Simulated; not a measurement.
`CB(N)[TeH]` + H₂ → `CB[TeH]` + NH₃  (hydrogenolysis of a B–N bond)

Program: an electronic-structure code. Geometries: PBE0-D4/def2-TZVP. ΔE: electronic, gas phase. CCSD(T)/CBS is the MP2 limit (def2-TZVPP, def2-QZVPP) plus CCSD(T) − MP2 in def2-TZVPP, frozen cores. This one scheme is used for every species. Functionals use def2-TZVPP. B3LYP here is the variant with VWN-RPA as its local correlation; programs differ in this. def2 core potentials past Kr. For Te outer-core shells are correlated without core-valence functions, which leaves a few kJ/mol of doubt a bond. One conformer a species, not always the lowest.

```json
{"level": "ωB97X-V", "ΔE (kcal/mol)": "22.1", "difference from CCSD(T)/CBS": "0.2"}
{"level": "PBE0", "ΔE (kcal/mol)": "20.9", "difference from CCSD(T)/CBS": "-1.0"}
{"level": "B3LYP", "ΔE (kcal/mol)": "20.4", "difference from CCSD(T)/CBS": "-1.5"}
{"level": "HF/def2-TZVPP", "ΔE (kcal/mol)": "18.4", "difference from CCSD(T)/CBS": "-3.5"}
{"level": "MP2/def2-TZVPP", "ΔE (kcal/mol)": "23.4", "difference from CCSD(T)/CBS": "1.5"}
{"level": "SCS-MP2/def2-TZVPP", "ΔE (kcal/mol)": "22.1", "difference from CCSD(T)/CBS": "0.2"}
{"level": "MP2/def2-QZVPP", "ΔE (kcal/mol)": "23.6", "difference from CCSD(T)/CBS": "1.7"}
{"level": "SCS-MP2/def2-QZVPP", "ΔE (kcal/mol)": "22.3", "difference from CCSD(T)/CBS": "0.4"}
{"level": "HF/CBS(def2)", "ΔE (kcal/mol)": "18.4", "difference from CCSD(T)/CBS": "-3.5"}
{"level": "CCSD/CBS(def2)", "ΔE (kcal/mol)": "21.2", "difference from CCSD(T)/CBS": "-0.7"}
{"level": "CCSD(T)/CBS", "ΔE (kcal/mol)": "21.9", "difference from CCSD(T)/CBS": "0"}
```

Largest T1 diagnostic among the species: 0.013.

The D4 term adds +2.2 kcal/mol with B3LYP and +1.2 kcal/mol with PBE0; it sums over pairs of atoms, weighted by their polarisabilities, and B3LYP, whose exchange is more repulsive, gets the larger term. In def2-TZVPP, CCSD(T) changes the Hartree–Fock value by +3.1 kcal/mol (the triples alone add +0.7 kcal/mol) and MP2 changes it by +4.9 kcal/mol.

CCSD(T)/CBS has its own doubt, a few kJ/mol and more with outer-core shells, so smaller differences from it don't rank the levels.

Wall times of runs on species here (2 to 10 atoms): PBE0-D4/def2-TZVPP single point (4 runs), 0.05 to 2.5 s each on 2 to 4 threads; wB97X-V/def2-TZVPP single point (4 runs), 0.15 to 6.5 s each on 2 to 4 threads; CCSD(T)/def2-QZVPP single point (2 runs), 0.15 to 10 s each on 2 threads; PBE0-D4/def2-TZVP relaxation (4 runs), 0.15 to 24 s each on 2 to 4 threads; MP2/def2-QZVPP single point (2 runs), 12 to 15 s each on 2 to 4 threads; CCSD(T)/def2-TZVPP single point (4 runs), 0.1 to 66 s each on 2 to 4 threads. They ran on various AMD EPYC and Intel Xeon processors (where recorded). Some hosts were shared with other jobs. The program was a development build.
